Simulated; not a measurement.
Species: Tm2+. Configuration: [Kr] 4d10 4f13 5s2 5p5.5 6p0.5 (fractional occupations, a model configuration). All-electron calculation, Dirac Kohn-Sham, LDA (Slater exchange, Perdew-Zunger correlation), spin-unpolarised, spherical densities, finite nucleus; open shells fill j = l - 1/2 first; Fermi nuclear charge, rms radius 5.2256 fm. Program: a radial shooting solver on a logarithmic mesh with Libxc functionals.

Radial electron density D(r) = 4 pi r^2 rho(r):

```
   r/bohr * D(r) (the largest magnitude, 124, reaches the edge; | marks zero)
 0.003394 |              *
 0.003951 |                 *
 0.004637 |                     *
 0.005398 |                         *
 0.006284 |                             *
 0.007374 |                                 *
 0.008585 |                                    *
 0.009994 |                                       *
  0.01163 |                                         *
  0.01365 |                                          *
  0.01589 |                                         *
   0.0185 |                                        *
  0.02171 |                                      *
  0.02528 |                                     *
  0.02943 |                                     *
  0.03454 |                                        *
   0.0402 |                                            *
   0.0468 |                                                 *
  0.05449 |                                                     *
  0.06394 |                                                      *
  0.07444 |                                                   *
  0.08666 |                                              *
   0.1017 |                                          *
   0.1184 |                                         *
   0.1378 |                                             *
   0.1617 |                                                *
   0.1883 |                                               *
   0.2192 |                                         *
   0.2552 |                               *
   0.2995 |                        *
   0.3486 |                       *
   0.4058 |                         *
   0.4763 |                           *
   0.5544 |                        *
   0.6455 |                  *
   0.7575 |            *
   0.8818 |        *
    1.027 |      *
    1.195 |     *
    1.402 |   *
    1.633 |  *
    1.901 | *
     2.23 |*
    2.597 *
    3.023 *
    3.547 *
     4.13 *
    4.808 *
    5.597 *
    6.568 *
    7.646 *
    8.901 *
```

D(r) has 4 maxima, at r = 0.0139, 0.0614, 0.171, 0.465 bohr, and minima at 0.0267, 0.112, 0.330 bohr, inside which lie 2.01, 11.15, 29.65 electrons.

Time and hardware: the calculation behind this took 0.19 s of wall time on one thread (processor not recorded).
